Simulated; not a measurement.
Results of a calculation; reference values are marked as such.
The americium ion Am+, configuration [Rn] 5f7 7s1 (the NIST ground configuration). Code: a radial shooting solver on a logarithmic mesh with Libxc functionals. Model: scalar-relativistic Kohn-Sham, LB94 model potential, spin-polarised, spherical densities, finite nucleus; open shells are filled with parallel spins first (spin-orbit coupling, left out, can overturn this in heavy ions); Fermi nuclear charge, rms radius 5.9048 fm.

Radial electron density D(r) = 4 pi r^2 rho(r):

```
   r/bohr * D(r) (the largest magnitude, 188, reaches the edge; | marks zero)
 0.001371 |          *
 0.001596 |            *
 0.001873 |               *
 0.002198 |                  *
 0.002579 |                     *
 0.003003 |                        *
 0.003524 |                            *
 0.004135 |                               *
 0.004852 |                                   *
 0.005649 |                                     *
 0.006629 |                                       *
 0.007779 |                                        *
 0.009129 |                                       *
  0.01063 |                                      *
  0.01247 |                                    *
  0.01464 |                                   *
  0.01718 |                                   *
  0.02016 |                                    *
  0.02346 |                                        *
  0.02754 |                                             *
  0.03231 |                                                   *
  0.03792 |                                                      *
  0.04415 |                                                      *
   0.0518 |                                                  *
  0.06079 |                                             *
  0.07134 |                                           *
  0.08305 |                                             *
  0.09746 |                                                  *
   0.1144 |                                                     *
   0.1342 |                                                 *
   0.1563 |                                        *
   0.1834 |                                 *
   0.2152 |                                 *
   0.2525 |                                     *
    0.294 |                                      *
    0.345 |                               *
   0.4048 |                      *
   0.4751 |               *
   0.5575 |            *
    0.649 |            *
   0.7616 |          *
   0.8938 |        *
    1.049 |     *
    1.221 |    *
    1.433 |   *
    1.682 |  *
    1.973 | *
    2.297 |*
    2.696 |*
    3.164 *
    3.713 *
    4.322 *
    5.072 *
    5.952 *
    6.985 *
    8.131 *
    9.542 *
```

D(r) has 4 maxima, at r = 0.00803, 0.0404, 0.113, 0.278 bohr, and minima at 0.0164, 0.0713, 0.199 bohr, inside which lie 1.83, 10.82, 30.18 electrons.

The calculation behind this took 0.43 s (wall time) on one thread (processor not recorded).
